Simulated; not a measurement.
The numbers below are computed, except where a source is named.
U+, 91 electrons, occupied as [Rn] 5f3 7s2. Level of theory: Dirac Kohn-Sham, BLYP, spin-unpolarised, spherical densities, finite nucleus; open shells fill j = l - 1/2 first; Fermi nuclear charge, rms radius 5.8571 fm (a radial shooting solver on a logarithmic mesh with Libxc functionals).

Unscreened Slater integrals over Kohn-Sham orbitals (hartree). Large and small components are both included. Empty in this configuration: 5f7/2.

| integral | value |
|---|---|
| F0(7s1/2,7s1/2) | 0.24296 |
| F0(7s1/2,5f5/2) | 0.30299 |
| G3(7s1/2,5f5/2) | 0.023444 |
| F0(7s1/2,6p3/2) | 0.29406 |
| G1(7s1/2,6p3/2) | 0.035756 |
| F0(7s1/2,6p1/2) | 0.29910 |
| G1(7s1/2,6p1/2) | 0.021585 |
| F0(7s1/2,5f7/2) | 0.30196 |
| G3(7s1/2,5f7/2) | 0.025052 |
| F0(5f5/2,5f5/2) | 0.63231 |
| F2(5f5/2,5f5/2) | 0.30781 |
| F4(5f5/2,5f5/2) | 0.19835 |
| F0(5f5/2,6p3/2) | 0.52800 |
| F2(5f5/2,6p3/2) | 0.23957 |
| G2(5f5/2,6p3/2) | 0.16910 |
| G4(5f5/2,6p3/2) | 0.12278 |
| F0(5f5/2,6p1/2) | 0.57653 |
| G2(5f5/2,6p1/2) | 0.21585 |
| F0(5f5/2,5f7/2) | 0.62300 |
| F2(5f5/2,5f7/2) | 0.30263 |
| F4(5f5/2,5f7/2) | 0.19481 |
| G2(5f5/2,5f7/2) | 0.30232 |
| G4(5f5/2,5f7/2) | 0.19465 |
| G6(5f5/2,5f7/2) | 0.14187 |
| F0(6p3/2,6p3/2) | 0.47861 |
| F2(6p3/2,6p3/2) | 0.26139 |
| F0(6p3/2,6p1/2) | 0.50807 |
| G2(6p3/2,6p1/2) | 0.26201 |
| F0(6p3/2,5f7/2) | 0.52293 |
| F2(6p3/2,5f7/2) | 0.24003 |
| G2(6p3/2,5f7/2) | 0.17349 |
| G4(6p3/2,5f7/2) | 0.12529 |
| F0(6p1/2,6p1/2) | 0.54638 |
| F0(6p1/2,5f7/2) | 0.56994 |
| G4(6p1/2,5f7/2) | 0.15525 |
| F0(5f7/2,5f7/2) | 0.61403 |
| F2(5f7/2,5f7/2) | 0.29785 |
| F4(5f7/2,5f7/2) | 0.19159 |
| F6(5f7/2,5f7/2) | 0.13957 |

The run behind this took 0.19 s (wall time) on one thread (processor not recorded).
